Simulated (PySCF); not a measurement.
PySCF input for Al(H)3(NH3) (AlH₆N), SMILES N.[AlH3] (of its parts, which are bonded in the computed structure), neutral, multiplicity 1, B3LYP/pcSseg-2. The structure is a stationary point at PBE0-D3(BJ)/def2-TZVP.

```python
import numpy as np
from pyscf import gto, scf, dft
from pyscf.prop.nmr import rks as nmr

mol = gto.M(
    atom='''
    Al   -0.00000000    0.00000000    0.80484644
    H     1.37031681    0.79115277    1.06253205
    H    -1.37031681    0.79115277    1.06253204
    H    -0.00000000   -1.58230556    1.06253204
    N    -0.00000000   -0.00000000   -1.25594608
    H    -0.82046094   -0.47369335   -1.61965911
    H     0.82046094   -0.47369335   -1.61965911
    H     0.00000001    0.94738670   -1.61965910
    ''',
    basis='pcSseg-2',
    charge=0,
    spin=0,
    max_memory=1600,
    verbose=3,
)
mf = dft.RKS(mol, xc='b3lyp').density_fit(auxbasis='def2-universal-jkfit')
mf.grids.level = 3
mf.conv_tol = 1e-10
mf.max_cycle = 100
mf.kernel()
n = nmr.NMR(mf)
n.verbose = 2
n.max_cycle_cphf = 60
sigma = n.kernel()
print('atom   isotropic/ppm   span/ppm')
for i, s in enumerate(sigma):
    w = np.linalg.eigvalsh((s + s.T) / 2)
    print(f'{mol.atom_symbol(i):2s}{i + 1:3d} {w.mean():14.3f} {w[2] - w[0]:11.3f}')
```

Program output:

```
converged SCF energy = -300.871542333325
atom   isotropic/ppm   span/ppm
Al  1        417.602       4.857
H   2         27.462       6.213
H   3         27.462       6.213
H   4         27.462       6.213
N   5        233.017      20.054
H   6         29.701      15.004
H   7         29.701      15.004
H   8         29.701      15.004
```

The calculation finished and met its thresholds.
